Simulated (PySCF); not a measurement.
**Finite-field polarisability of Se⁻ (selenium, charge -1)**

[Ar] 3d10 4s2 4p5, 2P determinant. Computed with PySCF 2.14 in aug-cc-pVDZ-DK, with the spin-free X2C one-electron Hamiltonian (Gaussian nucleus). Frozen: [Ar] 3d10. Energy changes in a uniform field (μhartree):

| axis | F (au) | HF | MP2 | CCSD | CCSD(T) |
| --- | --- | --- | --- | --- | --- |
| x | 0.0024 | -96.867 | -99.774 | -100.931 | -101.542 |
| x | 0.0048 | -387.588 | -399.240 | -403.883 | -406.329 |
| y | 0.0021 | -104.723 | -110.941 | -113.078 | -114.802 |
| y | 0.0042 | -419.081 | -443.937 | -452.514 | -459.407 |

By symmetry the remaining axis equals y.

(1) Derive α along x at CCSD(T) from the two fields.

(2) And the mean polarisability at each level?

The polarisability of an anion needs two sets of diffuse s and p functions; this basis lacks them, so these values show the method and not the converged property.

A double-zeta set is small for polarisabilities.

## Answers

(1) With ΔE = −αF²/2 − γF⁴/24, α = −(16 ΔE(F) − ΔE(2F))/(6F²) = 35.25 bohr³.

(2) The components xx, yy, zz at CCSD(T) are 35.25, 52.06, 52.06, the third axis being equal by symmetry to one of the two computed. Means: HF 42.87, MP2 45.08, CCSD 45.86, CCSD(T) 46.46 bohr³.
